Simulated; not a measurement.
Values are calculated unless marked as measured or tabulated.
All-electron atom: Rf+ in [Rn] 5f14 6d1 7s2. Code: a radial shooting solver on a logarithmic mesh with Libxc functionals. Model: scalar-relativistic Kohn-Sham, LDA (Slater exchange, Perdew-Wang correlation), spin-polarised, spherical densities, point nucleus; open shells are filled with parallel spins first (spin-orbit coupling, left out, can overturn this in heavy ions).

Radial electron density D(r) = 4 pi r^2 rho(r):

```
   r/bohr * D(r) (the largest magnitude, 212, reaches the edge; | marks zero)
0.0004846 |    *
0.0005686 |     *
0.0006727 |      *
0.0007894 |        *
0.0009263 |          *
 0.001096 |            *
 0.001286 |              *
 0.001509 |                 *
 0.001771 |                    *
 0.002095 |                       *
 0.002458 |                          *
 0.002885 |                              *
 0.003413 |                                 *
 0.004005 |                                    *
   0.0047 |                                      *
 0.005559 |                                        *
 0.006524 |                                        *
 0.007656 |                                       *
 0.008984 |                                      *
  0.01063 |                                    *
  0.01247 |                                  *
  0.01464 |                                  *
  0.01731 |                                    *
  0.02032 |                                        *
  0.02384 |                                             *
   0.0282 |                                                   *
   0.0331 |                                                      *
  0.03884 |                                                     *
  0.04558 |                                                  *
  0.05392 |                                             *
  0.06327 |                                           *
  0.07425 |                                              *
  0.08784 |                                                   *
   0.1031 |                                                     *
    0.121 |                                                 *
   0.1431 |                                        *
   0.1679 |                                   *
   0.1971 |                                     *
   0.2312 |                                        *
   0.2735 |                                      *
    0.321 |                            *
   0.3767 |                   *
   0.4456 |               *
   0.5229 |              *
   0.6137 |              *
    0.726 |            *
   0.8519 |         *
   0.9997 |      *
    1.173 |    *
    1.388 |  *
    1.629 | *
    1.911 |*
    2.261 |*
    2.653 *
    3.113 *
    3.683 *
    4.322 *
    5.072 *
    5.952 *
    7.041 *
    8.262 *
    9.696 *
```

D(r) has 5 maxima, at r = 0.00647, 0.0350, 0.101, 0.239, 0.549 bohr, and minima at 0.0141, 0.0623, 0.173, 0.479 bohr, inside which lie 1.80, 10.66, 30.29, 63.32 electrons.

Run time: the run behind this took 0.48 s (wall time) on one thread (processor not recorded).
